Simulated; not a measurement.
`C#CCOC(=O)C=C` + `CCC` → `C#CCCC` + `C=CC(=O)OC`  (formal exchange of groups at a C–C bond)

Gas-phase electronic energies from the program, PBE0-D4/def2-TZVP geometries. CBS: MP2 limit from def2 TZ/QZ plus the TZ coupled-cluster correction, frozen cores. Functionals use def2-TZVPP. B3LYP here is the variant with VWN-RPA as its local correlation; programs differ in this. One conformer a species, not always the lowest.

| level | ΔE (kJ/mol) | difference from CCSD(T)/CBS |
| --- | --- | --- |
| PBE-D4 | -9.6 | 2.1 |
| r2SCAN-D4 | -10.6 | 1.1 |
| B3LYP-D4 | -10.1 | 1.6 |
| ωB97X-V | -11.8 | -0.1 |
| B2PLYP | -10.9 | 0.8 |
| r2SCAN | -11.0 | 0.7 |
| PBE0 | -12.2 | -0.5 |
| B3LYP | -11.1 | 0.6 |
| HF/def2-TZVPP | -15.2 | -3.5 |
| MP2/def2-TZVPP | -11.3 | 0.4 |
| SCS-MP2/def2-TZVPP | -11.4 | 0.3 |
| CCSD/def2-TZVPP | -11.4 | 0.3 |
| CCSD(T)/def2-TZVPP | -10.4 | 1.3 |
| MP2/def2-QZVPP | -12.1 | -0.4 |
| SCS-MP2/def2-QZVPP | -12.2 | -0.5 |
| MP2/CBS(def2) | -12.5 | -0.8 |
| CCSD(T)/CBS | -11.7 | 0 |

Largest T1 diagnostic among the species: 0.015.

In def2-TZVPP, CCSD(T) changes the Hartree–Fock value by +4.7 kJ/mol (the triples alone add +1.0 kJ/mol) and MP2 changes it by +3.8 kJ/mol.

CCSD(T)/CBS has its own doubt, a few kJ/mol and more with outer-core shells, so smaller differences from it don't rank the levels.

Wall-clock times of runs on species here (11 to 14 atoms): PBE0-D4/def2-TZVPP single point (4 runs), 2.3 to 2.7 s each on 2 to 4 threads, plus one NVIDIA H100 GPU for one of the runs; PBE0-D4/def2-TZVP vibrational analysis (3 runs), 1.7 to 2.8 min each on 2 to 4 threads. They ran on various AMD EPYC and Arm Neoverse processors (where recorded). Some hosts and some GPUs were shared with other jobs. The program was a development build.
